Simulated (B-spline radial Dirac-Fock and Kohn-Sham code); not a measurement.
# L3 emission of Lr⁷⁺

System: Lr⁷⁺ in the configuration [Rn] 5f10.

The run's input, task.json:

```json
{"items": [{
  "Z": 103,
  "q": 7,
  "cfg": [[1, 0, 2], [2, 0, 2], [2, 1, 6], [3, 0, 2], [3, 1, 6], [3, 2, 10], [4, 0, 2], [4, 1, 6], [4, 2, 10], [4, 3, 14], [5, 0, 2], [5, 1, 6], [5, 2, 10], [5, 3, 10], [6, 0, 2], [6, 1, 6]],
  "A": 266,
  "rrms": 5.9465,
  "do": ["binding", "quiet", "decay"],
  "holes": ["K", "L1", "L2", "L3", "M1", "M2", "M3", "M4", "M5", "N1", "N2", "N3", "N4", "N5", "N6", "N7"]
}]}
```

Run with: `python xray_run.py task.json out`

Method: independent-particle rates on relativistic LDA orbitals of the hole state (multipoles up to L = 3, Coulomb Auger matrix elements, transition energies from Dirac-Fock). Computed with a radial finite-basis atomic code.

| line | multipole | energy (eV) | width (meV) | share (%) |
| --- | --- | --- | --- | --- |
| Lℓ | E1 | 14421.6 | 322 | 5.31 |
| L3-M2 | E2 | 14874.9 | 4.33 | 0.0714 |
| L3-M3 | E2 | 16486.0 | 4.04 | 0.0668 |
| Lα2 | E1 | 17178.2 | 451 | 7.44 |
| Lα1 | E1 | 17477.0 | 3950 | 65.2 |
| Lβ6 | E1 | 20171.9 | 83.6 | 1.38 |
| Lβ15 | E1 | 21162.3 | 94.5 | 1.56 |
| Lβ2 | E1 | 21240.2 | 881 | 14.5 |
| L3-N6 | E2 | 21677.5 | 1.85 | 0.0305 |
| L3-N7 | E2 | 21698.9 | 10.0 | 0.165 |
| Lβ7 | E1 | 21839.5 | 23.5 | 0.389 |
| L3-O4 | E1 | 22184.5 | 21.3 | 0.351 |
| Lβ5 | E1 | 22202.3 | 199 | 3.29 |
| L3-P1 | E1 | 22299.4 | 5.54 | 0.0915 |
| L3-O7 | E2 | 22358.5 | 1.32 | 0.0218 |

The listed lines hold 100.0 % of the radiative rate. The radiative width is 6.06 eV in the length form and 6.15 eV in the velocity form; the two differ because the transition energies are not eigenvalue differences of the potential that gave the orbitals.
